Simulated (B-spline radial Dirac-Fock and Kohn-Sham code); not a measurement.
# Magnetic form factor of the 4d shell of Db⁶⁷⁺

System: dubnium as Db⁶⁷⁺ in the configuration [Kr] 4d2 (predicted ground configuration).

These are calculated numbers from a radial finite-basis atomic code; the model is configuration-average Dirac-Fock orbitals. ⟨j_K⟩ is the integral of the 4d radial density with the spherical Bessel function j_K(4πsr), s = sin θ/λ.

```csv
s (Å⁻¹),⟨j0⟩,⟨j2⟩,⟨j4⟩
0,1.0000,0.0000,0.0000
0.05,0.9986,0.0005,0.0000
0.1,0.9946,0.0022,0.0000
0.15,0.9879,0.0048,0.0000
0.2,0.9785,0.0086,0.0000
0.25,0.9666,0.0133,0.0001
0.3,0.9522,0.0189,0.0001
0.35,0.9355,0.0255,0.0002
0.4,0.9164,0.0329,0.0004
0.45,0.8953,0.0410,0.0006
0.5,0.8722,0.0498,0.0010
0.6,0.8206,0.0691,0.0019
0.7,0.7630,0.0901,0.0034
0.8,0.7009,0.1118,0.0056
0.9,0.6358,0.1336,0.0085
1,0.5692,0.1547,0.0124
1.1,0.5025,0.1744,0.0171
1.2,0.4370,0.1920,0.0227
1.4,0.3144,0.2192,0.0366
1.6,0.2090,0.2336,0.0532
```

Radial moments of the shell: ⟨r²⟩ = 0.07358, ⟨r⁴⟩ = 0.007880, ⟨r⁶⟩ = 0.001095 in powers of bohr.
